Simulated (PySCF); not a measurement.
**How methods differ on the excitation energy of Rn**

Rn [Rn] (1S) → Rn [Xe] 4f14 5d10 6s1 6p6 6d1 (3D), as a difference of total energies. Calculation: PySCF 2.14, in aug-cc-pwCVTZ-PP with ECP60MDF (8s7p6d4f1g, 96 functions); a scalar-relativistic core potential. Correlated levels: valence: 5s2 5p6 5d10 frozen; valence and next inner shell: nothing frozen outside the core potential. The calculations carry no spin-orbit coupling.

| method | excitation energy (eV) |
| --- | --- |
| UHF | 27.055 |
| LDA | 24.878 |
| PBE | 24.545 |
| PBE0 | 25.346 |
| r2SCAN | 25.170 |
| TPSSh | 25.041 |
| B97-3 | 25.475 |
| BHandHLYP | 26.083 |
| MP2 (valence) | 25.357 |
| SCS-MP2 (valence) | 25.077 |
| MP2 (valence and next inner shell) | 24.845 |

Problem. Estimate what BLYP gives.

Solution. 24.503 eV, closest to PBE among the rows shown.

Problem. Estimate what SCS-MP2 (valence and next inner shell) gives.

Solution. 24.590 eV, closest to PBE among the rows shown.

The upper state lies above the first ionisation limit, where it may autoionise and the basis confines it.

The promoted electron is Rydberg-like, and one or two diffuse shells describe it only roughly, which tends to raise the upper state.

In the upper state the promoted electron has a positive orbital energy at LDA, PBE, r2SCAN, TPSSh, BLYP, B97-3, so the basis confines it.
